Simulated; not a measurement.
CH6F2Si2 can be A, `FC(F)[SiH2][SiH3]`, or B, `C[SiH](F)[SiH2]F`.

Program: an electronic-structure code. Geometries: PBE0-D4/def2-TZVP. ΔE: electronic, gas phase. CCSD(T)/CBS adds triple-zeta CCSD(T) − MP2 to the extrapolated MP2 energy (def2 sets, frozen cores). DFT in def2-TZVPP. B3LYP here is the variant with VWN-RPA as its local correlation; programs differ in this. One conformer a species, not always the lowest.

Question: Which is lower in electronic energy at CCSD(T)/CBS, and by how much? (Estimate.)

Answer: The calculation gave: B, by 101.9 kcal/mol.

Question: Give E(B) − E(A) in kcal/mol with B3LYP, B2PLYP, MP2/def2-TZVPP, CCSD/def2-TZVPP, ωB97M-V, PBE0-D4, PBE-D4. (An estimate is asked.)

Answer: The calculation gave: B3LYP -97.8, B2PLYP -100.4, MP2/def2-TZVPP -104.4, CCSD/def2-TZVPP -100.1, ωB97M-V -98.1, PBE0-D4 -95.4, PBE-D4 -92.1. None reverses the order clearly.

Largest T1 diagnostic: 0.013.

From PBE to PBE0 (25 % exact exchange), in def2-TZVPP and without D4, E(B) − E(A) moves by −3.3 kcal/mol.

Wall times of runs on species here (11 atoms): PBE-D4/def2-TZVPP single point (2 runs), 2.4 to 2.6 s each; CCSD(T)/def2-TZVPP single point (2 runs), 2.7 to 2.9 min each. They ran on 4 threads of Arm Neoverse V1. The hosts were shared with other jobs. The program was a development build.
